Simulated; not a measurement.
Consider the cleavage of the Ge–Si bond: `C[SiH2][GeH2][F]` + H₂S → `[F][GeH2][SH]` + `C[SiH3]`.

Isolated molecules relaxed with PBE0-D4/def2-TZVP; ΔE leaves out vibrations. CCSD(T)/CBS adds triple-zeta CCSD(T) − MP2 to the extrapolated MP2 energy (def2 sets, frozen cores). This one scheme is used for every species. DFT in def2-TZVPP. HSE06 is defined as in plane-wave codes. For Ge outer-core shells are correlated without core-valence functions, which leaves a few kJ/mol of doubt a bond. Scalar relativity is left out up to krypton. One conformer a species, not always the lowest.

| level | ΔE (kcal/mol) |
| --- | --- |
| ωB97X-V | -9.5 |
| r2SCAN | -9.7 |
| HSE06 | -9.0 |
| HF/CBS(def2) | -12.5 |

(1) What does CCSD(T)/CBS give? (Estimate.)

Largest T1 diagnostic among the species: 0.012.

Answers

(1) The calculation gave: -9.3 kcal/mol. The listed levels differ from it by -0.2, -0.4, 0.3, -3.2 kcal/mol.

Leaving LDA and LC-ωPBE aside and taking each functional with its dispersion term where it has one, the values, not all of them listed here, spread over 2.5 kcal/mol, from B2PLYP to PBE-D4. From BLYP to BHLYP (50 % exact exchange), in def2-TZVPP and without D4, ΔE moves by −1.4 kcal/mol.

CCSD(T)/CBS has its own doubt, a few kJ/mol and more with outer-core shells, so smaller differences from it don't rank the levels.

Wall times of runs on species here (3 to 11 atoms): PBE-D4/def2-TZVPP single point (4 runs), 0.2 to 2.3 s each; PBE0-D4/def2-TZVP vibrational analysis (4 runs), 2.9 s to 2.4 min each. They ran on 2 to 4 threads of Arm Neoverse V2 (where recorded). Some hosts were shared, and the program was a development build.
